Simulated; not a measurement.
A set of 12 reactions (group exchange), with CCSD(T)/CBS values in kJ/mol:

| reaction | ΔE |
| --- | --- |
| `N#C[O][InH][F]` + `CF` → `F[CH2][InH][F]` + `N#CO` | 101.5 |
| `FB(F)S` + CH₃OH → `OCB(F)S` + H–F | 136.6 |
| `C[CH2][Sn][NH2]` + CH₄ → `C[CH2][Sn][CH3]` + NH₃ | 79.7 |
| `[NH2][Al]1[CH2][CH2]1` + `CI` → `I[CH2][Al]1[CH2][CH2]1` + NH₃ | 68.1 |
| `[CH3][SnH]([CH3])[OH]` + `C=N` → `[CH3][SnH2][CH3]` + `N=CO` | 35.7 |
| `N=C(CN)CF` + CH₄ → `CC(=N)CF` + CH₃NH₂ | 13.7 |
| `[AlH2][SiH2][SiH2]Cl` + `C=C` → `C=C[SiH2][SiH2]Cl` + `[AlH3]` | 40.0 |
| `C[SiH2]P` + CH₃OH → `CCO` + `[SiH3]P` | 30.3 |
| `S[SiH](Cl)CCl` + `OCF` → `O[SiH](S)CCl` + `FCCl` | 8.8 |
| `BC(=O)CCl` + `[GaH2][SeH]` → `Cl[CH2][GaH][SeH]` + `BC=O` | 8.4 |
| `[BH2][SnH2][OH]` + `F[C@H]1[SiH2][C@@H]1F` → `B[SiH]1[C@@H](F)[C@@H]1F` + `[OH][SnH3]` | -10.0 |
| `C=CCCCCCCCC` + CH₄ → `C=CCCCCCC` + `CCC` | -3.5 |

Gas-phase electronic energies from the program, PBE0-D4/def2-TZVP geometries. CCSD(T)/CBS is the MP2 limit (def2-TZVPP, def2-QZVPP) plus CCSD(T) − MP2 in def2-TZVPP, frozen cores. This one scheme is used for every species. Functionals use def2-TZVPP. Elements past krypton have def2 core potentials. For Ga, I, In, Se, Sn outer-core shells are correlated without core-valence functions, which leaves a few kJ/mol of doubt a bond. Scalar relativity is left out up to krypton. One conformer a species, not always the lowest. Close contacts that the SMILES don't draw, and that count in the energies: Al···I 2.87 Å in `I[CH2][Al]1[CH2][CH2]1`; Cl···Al 2.53 Å in `[AlH2][SiH2][SiH2]Cl`; Cl···B 2.37 Å in `BC(=O)CCl`.

(1) Give the mean, mean absolute and largest difference (level minus CCSD(T)/CBS, kJ/mol) for: PBE-D4, PBE0-D4, ωB97X-V, ωB97M-V, r2SCAN, PBE0, HF/def2-TZVPP, CCSD/def2-TZVPP, CCSD(T)/def2-TZVPP, HF/def2-QZVPP, MP2/def2-QZVPP, SCS-MP2/def2-QZVPP, MP2/CBS(def2), CCSD/CBS(def2). (Estimate.)

The largest T1 diagnostic in the set is 0.021, for `BC=O` (customary mark 0.02).

CCSD(T)/CBS is a level of theory with its own doubt, and the functionals carry their triple-zeta basis error, so these figures describe this set and don't rank the functionals.

Results:

(1) Computed: 
```
             level  mean  mean absolute  largest
            PBE-D4  -2.7            8.3    -25.0
           PBE0-D4  -1.5            6.8    -25.5
           ωB97X-V   0.5            4.9    -16.5
           ωB97M-V   0.0            4.5    -16.2
            r2SCAN  -0.7            7.0    -22.1
              PBE0  -2.1            8.2    -26.4
     HF/def2-TZVPP   1.9           15.0     31.1
   CCSD/def2-TZVPP  -0.2            3.8     -8.6
CCSD(T)/def2-TZVPP  -0.5            2.6     -8.8
     HF/def2-QZVPP   2.1           15.2     31.6
    MP2/def2-QZVPP   0.6            2.1     -6.9
SCS-MP2/def2-QZVPP   0.8            3.9    -12.4
     MP2/CBS(def2)   0.7            2.5     -6.6
    CCSD/CBS(def2)   0.3            2.2      5.6
```

Wall-clock times of runs on species here (2 to 30 atoms): PBE-D4/def2-TZVPP single point (44 runs), 0.2 to 11 s each on 2 to 4 threads, plus one NVIDIA H100 GPU for 2 of the runs; B97M-V/def2-TZVPP single point (39 runs), 0.45 to 15 s each on 2 to 4 threads, plus one NVIDIA H100 GPU for one of the runs; wB97M-V/def2-TZVPP single point (44 runs), 0.55 to 20 s each on 2 to 4 threads, plus one NVIDIA H100 GPU for 2 of the runs; CCSD(T)/def2-QZVPP single point (15 runs), 0.75 s to 9.2 min each on 2 to 4 threads, plus one NVIDIA H100 GPU for 4 of the runs; MP2/def2-QZVPP single point (29 runs), 4.3 to 40 s each on 2 to 4 threads, plus one NVIDIA H100 GPU for 2 of the runs; PBE0-D4/def2-TZVP vibrational analysis (38 runs), 1.2 s to 3.6 min each on 2 to 4 threads. They ran on various AMD EPYC, Arm Neoverse and Intel Xeon processors (where recorded). Some hosts and some GPUs were shared, so the times are rough. The program was a development build.
